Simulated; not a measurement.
Reactions of `[SiH3][SiH2][SeH]`.

Gas-phase electronic energies from the program, PBE0-D4/def2-TZVP geometries. CBS: MP2 limit from def2 TZ/QZ plus the TZ coupled-cluster correction, frozen cores. This one scheme is used for every species. DFT in def2-TZVPP. B3LYP here is the variant with VWN-RPA as its local correlation; programs differ in this. def2 core potentials past Kr. For As, I, Se outer-core shells are correlated without core-valence functions, which leaves a few kJ/mol of doubt a bond. Scalar relativity is left out up to krypton. Each species was taken in one conformer, which may not be the lowest. Close contacts that the SMILES don't draw, and that count in the energies: H···Al 2.01 Å in `[AlH2][SiH2][SiH2][SiH3]`.

```
                                                                             reaction  CCSD(T)/CBS(def2) (kcal/mol)
          `[SiH3][SiH2][SeH]` + `[SiH3]C(Cl)I` → `[SiH3]C([SiH3])I` + `Cl[SiH2][SeH]`                             ?
                              `[SiH3][SiH2][SeH]` + `BO` → `BO[SiH3]` + `[SiH3][SeH]`                         -18.0
`[SiH3][SiH2][SeH]` + `N[SiH2]C[SiH](N)F` → `N[SiH2]C[SeH]` + `N[SiH](F)[SiH2][SiH3]`                          31.5
                                `[SiH3][SiH2][SeH]` + `NBO` → `NB(O)[SeH]` + disilane                           5.4
             `[SiH3][SiH2][SeH]` + trichlorosilane → `Cl[Si](Cl)(Cl)[SeH]` + disilane                             ?
    `[SiH3][SiH2][SeH]` + `O[SiH2]S[SiH2]F` → `O[SiH2]S[SiH2][SiH3]` + `F[SiH2][SeH]`                           1.2
              `[SiH3][SiH2][SeH]` + `B[SiH](O)F` → `O[SiH]([SiH3])[SeH]` + `B[SiH2]F`                           3.9
                                 `[SiH3][SiH2][SeH]` + `BN` → `BN[SiH2][SiH3]` + H₂Se                           7.4
        `[SiH3][SiH2][SeH]` + `C[SiH2][AsH]O` → `O[AsH][SiH3]` + `C[SiH2][SiH2][SeH]`                           0.9
             `[SiH3][SiH2][SeH]` + `[AlH2][SiH3]` → `[AlH2][SiH2][SiH2][SiH3]` + H₂Se                             ?
```

Fill in the missing values. (Best estimate.)

The program gave: `[SiH3][SiH2][SeH]` + `[SiH3]C(Cl)I` → `[SiH3]C([SiH3])I` + `Cl[SiH2][SeH]`: -41.9 kcal/mol; `[SiH3][SiH2][SeH]` + trichlorosilane → `Cl[Si](Cl)(Cl)[SeH]` + disilane: +0.9 kcal/mol; `[SiH3][SiH2][SeH]` + `[AlH2][SiH3]` → `[AlH2][SiH2][SiH2][SiH3]` + H₂Se: +8.3 kcal/mol.

Largest T1 diagnostic: 0.014, for `[AlH2][SiH2][SiH2][SiH3]`.

Wall-clock times of runs on species here (3 to 15 atoms): PBE0-D4/def2-TZVPP single point (29 runs), 0.56 to 6.5 s each on 2 to 4 threads, plus one NVIDIA H100 GPU for one of the runs; PBE0-D4/def2-TZVP relaxation (29 runs), 3.3 to 80 s each on 2 to 4 threads, plus one NVIDIA H100 GPU for one of the runs; CCSD(T)/def2-TZVPP single point (29 runs), 1.4 s to 16 min each on 2 to 4 threads, plus one NVIDIA H100 GPU for one of the runs; PBE0-D4/def2-TZVP vibrational analysis (21 runs), 4.5 s to 4 min each on 2 to 4 threads. They ran on various AMD EPYC, Arm Neoverse and Intel Xeon processors (where recorded). Some hosts and some GPUs were shared with other jobs. The program was a development build.
